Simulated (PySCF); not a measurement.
All of these have the formula C5H6F3P. Theory: TDDFT CAM-B3LYP/def2-SVPD, vertical, gas phase, core orbitals frozen in the response in PySCF. Geometries: GFN2-xTB; one conformer of each isolated species. Triplets are in the Tamm–Dancoff approximation.

A. `CC(C)=C=PC(F)(F)F`
B. `CCC1=C(C(F)(F)F)P1`
C. `C/C=C/P=C/C(F)(F)F`
D. `FC(F)(F)C1=CCPC1`

Lowest singlet levels (six at most, fewer where fewer were computed) with oscillator strengths:

1. 207 nm (f 0.001); 188 nm (f 0.036); 184 nm (f 0.033); 177 nm (f 0.187); 169 nm (f 0.009); 161 nm (f 0.119); T1 4.23 eV
2. 294 nm (f 0.002); 236 nm (f 0.000); 227 nm (f 0.115); 197 nm (f 0.005); 190 nm (f 1.058); 175 nm (f 0.021); T1 3.03 eV
3. 272 nm (f 0.009); 257 nm (f 0.459); 192 nm (f 0.037); 187 nm (f 0.000); 182 nm (f 0.209); 178 nm (f 0.004); T1 2.58 eV
4. 234 nm (f 0.018); 226 nm (f 0.021); 212 nm (f 0.004); 192 nm (f 0.032); 182 nm (f 0.026); 177 nm (f 0.025); T1 3.93 eV

Question: Match each spectrum to its molecule.

Answer: 1 = D, 2 = A, 3 = C, 4 = B.
- A: S1 at 4.22 eV, HOMO→LUMO (97%); Löwdin shares by element: HOMO carbon 56% or more, phosphorus 23% (atoms not listed hold the other 21%); LUMO carbon 45% or more, phosphorus 40%; HOMO -8.82 and LUMO -0.68 eV.
- B: S1 at 5.29 eV, HOMO→LUMO (85%), HOMO→LUMO+1 (9%); Löwdin shares by element: HOMO phosphorus 44%, carbon 36% or more, hydrogen 13% or more; LUMO carbon 76% or more (atoms not listed hold the other 24%); HOMO -8.56 and LUMO 0.20 eV.
- C: S1 at 4.56 eV, HOMO-1→LUMO (99%); Löwdin shares by element: HOMO carbon 64% or more, phosphorus 16% (atoms not listed hold the other 20%); LUMO carbon 48% or more, phosphorus 37%; HOMO -8.65 and LUMO -1.33 eV; point group Cs, 1 of its 6 listed states under f = 0.0005.
- D: S1 at 5.98 eV, HOMO→LUMO (93%); Löwdin shares by element: HOMO phosphorus 62%, carbon 17% or more, hydrogen 6% or more; LUMO carbon 63% or more, phosphorus 7% (atoms not listed hold the other 30%); HOMO -8.77 and LUMO 0.45 eV.

Time and hardware: 4 timed runs behind this (TDDFT CAM-B3LYP/def2-SVPD; inputs of 15 atoms) needed 51 s to 2.5 min of wall time each, on one thread of Arm Neoverse V1 or Arm Neoverse V2 (where recorded). Some hosts were shared, so the times are rough.
